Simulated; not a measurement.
A set of 12 reactions (hydrolysis), with CCSD(T)/CBS values in kJ/mol:

```csv
reaction,ΔE
`NB1[SiH2]C1[AsH2]` + H₂O → `O[AsH2]` + `NB1C[SiH2]1`,33.4
`FCO[SiH2]F` + H₂O → `O[SiH2]OCF` + H–F,42.1
`[NH2][AlH][CH2]Br` + H₂O → `[OH][AlH][CH2]Br` + NH₃,-44.4
`[OH][Al-]1([F])[O]C(C(F)(F)F)=CC(C(F)(F)F)=[O+]1` + H₂O → `[OH][Al-]1([OH])[O]C(C(F)(F)F)=CC(C(F)(F)F)=[O+]1` + H–F,58.6
`OC(F)O[SiH2]F` + H₂O → `O[SiH2]OC(O)F` + H–F,38.9
`C[SiH](S)C=O` + H₂O → `C[SiH](O)C=O` + H₂S,-32.9
`C[SiH](O)C=O` + H₂O → `C[SiH](O)O` + `C=O`,-121.0
`N[SiH]1C[SiH2]1` + H₂O → `O[SiH]1C[SiH2]1` + NH₃,-17.1
`CCCCCCCCCCS` + H₂O → `CCCCCCCCCCO` + H₂S,40.7
`N[SiH]1C=N1` + H₂O → `O[SiH]1C=N1` + NH₃,-37.4
`[Cl][SbH2]` + H₂O → `[OH][SbH2]` + HCl,69.0
`CB(N)[SiH2][SiH3]` + H₂O → `CB(N)[SiH2]O` + SiH₄,-65.7
```

Calculated with an electronic-structure code (gas phase, PBE0-D4/def2-TZVP geometries, no zero-point term in ΔE). CCSD(T)/CBS adds triple-zeta CCSD(T) − MP2 to the extrapolated MP2 energy (def2 sets, frozen cores). This one scheme is used for every species. Functionals use def2-TZVPP. B3LYP here is the variant with VWN-RPA as its local correlation; programs differ in this. Elements past krypton have def2 core potentials. For As, Br, Sb outer-core shells are correlated without core-valence functions, which leaves a few kJ/mol of doubt a bond. Scalar relativity is left out up to krypton. Each species was taken in one conformer, which may not be the lowest. Close contacts that the SMILES don't draw, and that count in the energies: Br···Al 2.84 Å in `[NH2][AlH][CH2]Br`; Br···Al 2.72 Å in `[OH][AlH][CH2]Br`; H···Si 1.63 Å in `O[SiH]1C[SiH2]1`.

Give the mean, mean absolute and largest difference (level minus CCSD(T)/CBS, kJ/mol) for: PBE-D4, r2SCAN-D4, PBE0-D4, ωB97X-V, B2PLYP, B3LYP, HF/def2-TZVPP, MP2/def2-TZVPP, SCS-MP2/def2-TZVPP, HF/def2-QZVPP, MP2/def2-QZVPP, SCS-MP2/def2-QZVPP, MP2/CBS(def2), CCSD/CBS(def2). (An estimate is asked.)

Computed: 
```json
{"level": "PBE-D4", "mean": "1.2", "mean absolute": "5.5", "largest": "18.1"}
{"level": "r2SCAN-D4", "mean": "-2.3", "mean absolute": "3.0", "largest": "-12.4"}
{"level": "PBE0-D4", "mean": "1.5", "mean absolute": "4.1", "largest": "13.9"}
{"level": "ωB97X-V", "mean": "-3.3", "mean absolute": "4.6", "largest": "-17.1"}
{"level": "B2PLYP", "mean": "-4.9", "mean absolute": "5.7", "largest": "-17.5"}
{"level": "B3LYP", "mean": "-5.3", "mean absolute": "7.3", "largest": "-29.2"}
{"level": "HF/def2-TZVPP", "mean": "-7.6", "mean absolute": "13.1", "largest": "-30.9"}
{"level": "MP2/def2-TZVPP", "mean": "-1.9", "mean absolute": "3.2", "largest": "-7.7"}
{"level": "SCS-MP2/def2-TZVPP", "mean": "-4.3", "mean absolute": "4.4", "largest": "-14.7"}
{"level": "HF/def2-QZVPP", "mean": "-7.4", "mean absolute": "13.7", "largest": "-32.2"}
{"level": "MP2/def2-QZVPP", "mean": "0.2", "mean absolute": "3.0", "largest": "8.1"}
{"level": "SCS-MP2/def2-QZVPP", "mean": "-2.3", "mean absolute": "3.5", "largest": "-13.5"}
{"level": "MP2/CBS(def2)", "mean": "1.5", "mean absolute": "3.7", "largest": "9.8"}
{"level": "CCSD/CBS(def2)", "mean": "-0.7", "mean absolute": "1.9", "largest": "-4.1"}
```

The largest T1 diagnostic in the set is 0.015, for `C=O` (customary mark 0.02).

CCSD(T)/CBS is a level of theory with its own doubt, and the functionals carry their triple-zeta basis error, so these figures describe this set and don't rank the functionals.

Wall-clock times of runs on species here (2 to 33 atoms): PBE-D4/def2-TZVPP single point (31 runs), 0.2 to 3.4 s each on 2 to 11 threads, plus one NVIDIA H100 GPU for 4 of the runs; r2SCAN-D4/def2-TZVPP single point (31 runs), 0.45 to 7 s each on 2 to 11 threads, plus one NVIDIA H100 GPU for 4 of the runs; wB97X-V/def2-TZVPP single point (31 runs), 0.4 to 12 s each on 2 to 11 threads, plus one NVIDIA H100 GPU for 4 of the runs; MP2/def2-QZVPP single point (23 runs), 4.6 to 29 s each on 2 to 11 threads, plus one NVIDIA H100 GPU for 4 of the runs; PBE0-D4/def2-TZVP relaxation (31 runs), 0.6 s to 2.8 min each on 2 to 11 threads, plus one NVIDIA H100 GPU for 4 of the runs; CCSD(T)/def2-TZVPP single point (31 runs), 0.25 s to 5.9 min each on 2 to 11 threads, plus one NVIDIA H100 GPU for 4 of the runs. They ran on various AMD EPYC, Arm Neoverse and Intel Xeon processors (where recorded). Some hosts were shared, and the program was a development build.
